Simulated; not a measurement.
```yaml
crystal:
  periodic: [false, false, false]
  atoms:
    - {symbol: C, position_ang: [0.012123, -1.767078, -0.003488]}
    - {symbol: C, position_ang: [-0.035393, -0.037549, -1.851453]}
    - {symbol: C, position_ang: [-1.767141, 0.002554, -0.005397]}
    - {symbol: C, position_ang: [0.009138, 0.011019, 1.767096]}
    - {symbol: C, position_ang: [-0.038200, 1.851449, 0.029532]}
    - {symbol: C, position_ang: [1.851560, -0.028138, 0.031288]}
    - {symbol: C, position_ang: [-0.894275, -0.900083, -0.903997]}
    - {symbol: C, position_ang: [0.910391, -0.891235, 0.896585]}
    - {symbol: B, position_ang: [0.944370, 0.948632, -0.951362]}
    - {symbol: C, position_ang: [-0.897144, 0.906434, 0.894758]}
    - {symbol: H, position_ang: [0.648574, -2.425502, -0.638122]}
    - {symbol: H, position_ang: [-0.615485, -2.441413, 0.628856]}
    - {symbol: H, position_ang: [0.553882, -0.711571, -2.521302]}
    - {symbol: H, position_ang: [-0.711877, 0.547271, -2.522716]}
    - {symbol: H, position_ang: [-2.438868, -0.628010, 0.626778]}
    - {symbol: H, position_ang: [-2.428156, 0.634870, -0.641466]}
    - {symbol: H, position_ang: [-0.618707, -0.619608, 2.442839]}
    - {symbol: H, position_ang: [0.643353, 0.649368, 2.424085]}
    - {symbol: H, position_ang: [-0.714650, 2.519468, -0.559027]}
    - {symbol: H, position_ang: [0.549297, 2.524799, 0.701606]}
    - {symbol: H, position_ang: [2.523630, -0.701619, -0.556058]}
    - {symbol: H, position_ang: [2.521252, 0.563534, 0.703359]}
    - {symbol: H, position_ang: [-1.576458, -1.586632, -1.468402]}
    - {symbol: H, position_ang: [1.479793, -1.571562, 1.580848]}
    - {symbol: H, position_ang: [1.670271, 1.677860, -1.682585]}
    - {symbol: H, position_ang: [-1.581311, 1.472751, 1.577749]}
basis:
  gaussian: {orbitals: "6-31G*"}
magnetization: {spin_polarized: true, initial_magnetization: 1}
hamiltonian: {xc: {name: r2SCANh}}
scf: {omitted_lower_state_checks: [starts]}
```

```sh
$ dft run in.yaml --threads 2 --pin off --events-out ev --progress --plain --max-ram 32768MiB --backend cuda --devices 0, --max-vram 18GiB
```

It prints (some lines left out):

```
Functional definition: r2SCANh
1956 factors; integrals over basis functions are off by at most 4.8e-4 eV
mean field evaluation 1: about -10248.2493 eV, gradient 5.1e1 eV
mean field evaluation 2: about -10230.4718 eV, gradient 7.9e1 eV
mean field evaluation 4: about -10260.9876 eV, gradient 9.6e0 eV
mean field evaluation 8: about -10261.5357 eV, gradient 7.1e-1 eV
mean field evaluation 16: about -10261.7945 eV, gradient 4.9e-2 eV
mean field evaluation 32: about -10261.7946 eV, gradient 3.9e-5 eV
mean field -10261.79457370 eV, -377.1139948891 hartree, gradient 8.5e-6 eV, S^2 0.754182; 0 other end points of the search recorded, 0 dependent functions left out
reference -10261.79458323 eV, -377.1139952397 hartree; 38, 37 occupied and 144, 145 virtual orbitals, 1956 factors
Total energy: -10261.79458323 eV, -377.1139952397 hartree
Checks for a lower state left out: starts
```

It took 4.9 s on 2 threads of AMD EPYC 7R13 on a shared host and a share (18 GiB) of an NVIDIA H100 80GB HBM3, peak host memory 0.98 GiB.

The 6-31G sets use Cartesian d functions.
